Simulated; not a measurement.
All-electron atom: Ac X in [Xe] 4f14 5d(3/2: 3, 5/2: 6) 6s2 6p(1/2: 1, 3/2: 0) (not the ground configuration). All-electron calculation, Dirac Kohn-Sham, BLYP, spin-unpolarised, spherical densities, finite nucleus; Fermi nuclear charge, rms radius 5.6697 fm. Program: a radial shooting solver on a logarithmic mesh with Libxc functionals.

Unscreened Slater integrals over Kohn-Sham orbitals (eV). Large and small components are both included. Empty in this configuration: 6p3/2.

\begin{tabular}{lr}
integral & value \\ \hline
F0(6p1/2,6p1/2) & 15.639 \\
F0(6p1/2,6s1/2) & 16.184 \\
G1(6p1/2,6s1/2) & 11.209 \\
F0(6p1/2,5d5/2) & 18.366 \\
G3(6p1/2,5d5/2) & 2.6129 \\
F0(6p1/2,5d3/2) & 18.466 \\
G1(6p1/2,5d3/2) & 2.6320 \\
F0(6p1/2,6p3/2) & 14.963 \\
G2(6p1/2,6p3/2) & 7.9003 \\
F0(6s1/2,6s1/2) & 16.818 \\
F0(6s1/2,5d5/2) & 19.435 \\
G2(6s1/2,5d5/2) & 3.7167 \\
F0(6s1/2,5d3/2) & 19.552 \\
G2(6s1/2,5d3/2) & 3.4052 \\
F0(6s1/2,6p3/2) & 15.408 \\
G1(6s1/2,6p3/2) & 9.5483 \\
F0(5d5/2,5d5/2) & 25.933 \\
F2(5d5/2,5d5/2) & 13.821 \\
F4(5d5/2,5d5/2) & 9.4293 \\
F0(5d5/2,5d3/2) & 26.282 \\
F2(5d5/2,5d3/2) & 13.986 \\
G2(5d5/2,5d3/2) & 13.951 \\
G4(5d5/2,5d3/2) & 9.5200 \\
F0(5d5/2,6p3/2) & 17.182 \\
F2(5d5/2,6p3/2) & 6.3309 \\
G1(5d5/2,6p3/2) & 1.9211 \\
G3(5d5/2,6p3/2) & 1.8995 \\
F0(5d3/2,5d3/2) & 26.651 \\
F2(5d3/2,5d3/2) & 14.187 \\
F0(5d3/2,6p3/2) & 17.267 \\
F2(5d3/2,6p3/2) & 6.1964 \\
G1(5d3/2,6p3/2) & 1.7792 \\
G3(5d3/2,6p3/2) & 1.7918 \\
F0(6p3/2,6p3/2) & 14.405 \\
F2(6p3/2,6p3/2) & 7.9492 \\
\end{tabular}

The calculation behind this took 0.19 s of wall time on one thread (processor not recorded).
